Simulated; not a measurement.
The fermium ion Fm1.75+, 98.25 electrons, occupied as [Rn] 5f(up 6, down 6) 7s(up 0.25, down 0) (fractional occupations, a model configuration). Calculated with a radial shooting solver on a logarithmic mesh with Libxc functionals: scalar-relativistic Kohn-Sham, LDA (Slater exchange, Perdew-Wang correlation), spin-polarised, spherical densities, finite nucleus; Fermi nuclear charge, rms radius 5.89 fm (estimated from 0.836 A^(1/3) + 0.57 fm).

Unscreened Slater integrals over Kohn-Sham orbitals (eV). They are taken over the spin-up orbitals.

integral,value
"F0(7s,7s)",7.5460
"F0(7s,5f)",9.5074
"G3(7s,5f)",0.57224
"F0(7s,6p)",9.1577
"G1(7s,6p)",1.0662
"F0(7s,6s)",9.4109
"G0(7s,6s)",0.38642
"F0(5f,5f)",22.457
"F2(5f,5f)",10.968
"F4(5f,5f)",7.1166
"F6(5f,5f)",5.2114
"F0(5f,6p)",17.430
"F2(5f,6p)",7.4909
"G2(5f,6p)",4.8685
"G4(5f,6p)",3.5687
"F0(5f,6s)",20.559
"G3(5f,6s)",6.3082
"F0(6p,6p)",15.323
"F2(6p,6p)",8.3370
"F0(6p,6s)",16.962
"G1(6p,6s)",10.218
"F0(6s,6s)",19.539

Derived for the open shells (J is the average intra-shell exchange parameter used in DFT+U). 5f: F4/F2 = 0.649, F6/F2 = 0.475, J = (286 F2 + 195 F4 + 250 F6)/6435 = 0.9056 eV.

The run behind this took 0.37 s of wall time on one thread (processor not recorded).
